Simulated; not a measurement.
Reactions of C$_{9}$H$_{12}$S (`CCSCc1ccccc1`).

Gas-phase electronic energies from the program, PBE0-D4/def2-TZVP geometries. CCSD(T)/CBS is the MP2 limit (def2-TZVPP, def2-QZVPP) plus CCSD(T) − MP2 in def2-TZVPP, frozen cores. This one scheme is used for every species, atoms too. Functionals use def2-TZVPP. B3LYP here is the variant with VWN-RPA as its local correlation; programs differ in this. No spin–orbit coupling; open shells (•) take unrestricted orbitals. Spin–orbit coupling would lower the free atoms: a little for C, S. One conformer a species, not always the lowest.

| reaction | B3LYP-D4 (kJ/mol) | CCSD(T)/CBS(def2) (kJ/mol) |
| --- | --- | --- |
| `CCSCc1ccccc1` + H–F → `FCc1ccccc1` + `CCS` | 41 | 54 |
| `CCSCc1ccccc1` + `CCS` → `CCSc1ccccc1` + `CCSC` | 5 | 7 |
| `CCSCc1ccccc1` → `[CH2]` (triplet) + `CCSc1ccccc1` | 429 | 438 |
| `CCSCc1ccccc1` + H₂ → `Cc1ccccc1` + `CCS` | -58 | -58 |
| `CCSCc1ccccc1` → 9 C• + 12 H• + S• | 9688 | 9651 |
| `CCSCc1ccccc1` + NH₃ → `CCSCN` + `c1ccccc1` | 42 | 45 |
| `CCSCc1ccccc1` + H₂ → `c1ccccc1` + `CCSC` | -45 | -44 |

Largest T1 diagnostic: 0.011, for `[CH2]` (triplet).

Wall-clock times of runs on species here: PBE0-D4/def2-TZVP vibrational analysis (8 runs), 0.15 s to 10 min each. They ran on 2 to 4 threads of various AMD EPYC, Arm Neoverse and Intel Xeon processors (where recorded), plus one NVIDIA H100 GPU for one of the runs. Some shared hosts and GPUs; development build.
